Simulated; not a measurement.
`[SiH3][N]([SiH3])[GeH2][N]([SiH3])[SiH3]` + `[F][ZnH]` → `[SiH3][N]([SiH3])[GeH3]` + `[F][Zn][N]([SiH3])[SiH3]`  (redistribution)

Gas-phase electronic energies from the program, PBE0-D4/def2-TZVP geometries. CCSD(T)/CBS adds triple-zeta CCSD(T) − MP2 to the extrapolated MP2 energy (def2 sets, frozen cores). DFT in def2-TZVPP. For Ge outer-core shells are correlated without core-valence functions, which leaves a few kJ/mol of doubt a bond. Scalar relativity is left out up to krypton. One conformer a species, not always the lowest.

Is it downhill or uphill in electronic energy at CCSD(T)/CBS, and by how much? (Best estimate.)

The program gave: Uphill: ΔE = +10.4 kJ/mol.

What do these levels give: B97M-V, ωB97M-V, B2PLYP, HF/def2-TZVPP, MP2/CBS(def2), CCSD/CBS(def2)? (Best estimate.)

Computed: B97M-V 17.9, ωB97M-V 19.3, B2PLYP 4.9, HF/def2-TZVPP -0.8, MP2/CBS(def2) 10.1, CCSD/CBS(def2) 7.9 kJ/mol.

Largest T1 diagnostic among the species: 0.018.

From BLYP to BHLYP (50 % exact exchange), in def2-TZVPP and without D4, ΔE moves by +5.6 kJ/mol. At CCSD(T), def2-SVP lies −6.8 kJ/mol from the extrapolated value and def2-TZVPP +4.1 kJ/mol.

Wall-clock times of runs on species here: CCSD(T)/def2-TZVPP single point (2 runs), 47 s to 5.2 min each. They ran on 4 threads of AMD EPYC 7R13 or Arm Neoverse V1, plus one NVIDIA H100 GPU for one of the runs. Shared hosts and GPUs; development build.
